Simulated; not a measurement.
Candidate structures and what became of them. Si(OEt)4. Multiplicity 1 throughout.

Start A:

```xyz
33

C      0.2014    -2.0501     3.3922
C      0.2691    -0.7531     2.6003
O     -0.1430    -0.9969     1.2739
Si    -0.0053    -0.0007     0.0006
O     -0.6359    -0.7853    -1.2729
C     -1.9302    -1.3346    -1.3840
C     -2.1870    -1.7236    -2.8314
O     -0.7506     1.3807     0.4106
C     -0.8788     2.5527    -0.3628
C     -1.8631     3.4943     0.3132
O      1.5161     0.4008    -0.4024
C      2.5334    -0.4660    -0.8536
C      3.8578     0.2808    -0.8747
H      0.4899    -1.8699     4.4245
H      0.8691    -2.7886     2.9571
H     -0.8114    -2.4430     3.3679
H      1.2904    -0.3562     2.6004
H     -0.3888     0.0024     3.0418
H     -1.9989    -2.2114    -0.7318
H     -2.6709    -0.6013    -1.0461
H     -2.1434    -0.8445    -3.4692
H     -3.1673    -2.1833    -2.9245
H     -1.4290    -2.4280    -3.1636
H     -1.2264     2.2928    -1.3688
H      0.1053     3.0243    -0.4548
H     -1.9525     4.4123    -0.2607
H     -1.5187     3.7314     1.3161
H     -2.8401     3.0235     0.3868
H      2.2756    -0.8219    -1.8563
H      2.5942    -1.3355    -0.1901
H      4.1158     0.6130     0.1275
H      4.6440    -0.3689    -1.2479
H      3.7793     1.1538    -1.5172
```
Charge 0, spin multiplicity 1.

The numbers are results of PBE/def2-SVP, restricted, not measurements.

|  | start | first stationary point | final structure | point group | ΔE (kcal/mol) |
|---|---|---|---|---|---|
| A | reference geometry (rough xTB geometry) | very flat minimum | same bonds, tetrahedral; against B: another conformation, C–C–O–Si torsions 164° against 83/157/158° | S4 | 0.3 |
| B | ligands placed rigidly round Si4: square planar | very flat minimum | same bonds, tetrahedral | C2 | 0.0 |
| C | ligands placed rigidly round Si4: trigonal monopyramidal | very flat minimum | same bonds, tetrahedral; against B: another conformation, C–C–O–Si torsions 162/163/164° against 83/157/158° | S4 | 0.3 |
| D | ligands placed rigidly round Si4: seesaw | very flat minimum | same bonds, tetrahedral; against B: another conformation, C–C–O–Si torsions 83/161/163° against 83/157/158° | C1 | 0.0 |
| E | ligands placed rigidly round Si4: tetrahedral | very flat minimum | same bonds, tetrahedral; against B: another conformation, C–C–O–Si torsions 162/164° against 83/157/158° | S4 | 0.3 |

ΔE is the electronic energy of the final structure above the lowest one found. Bonds are judged by distance (1.2 times the sum of covalent radii, 1.32 for bridging hydrogen, 1.5 where pieces are held stiffly; atoms across a flat four-ring of two O, N, S or halogen bridges, and doubly bridged s-block atoms, are not joined). An optimiser finds the nearest stationary point, so a lower structure may exist.
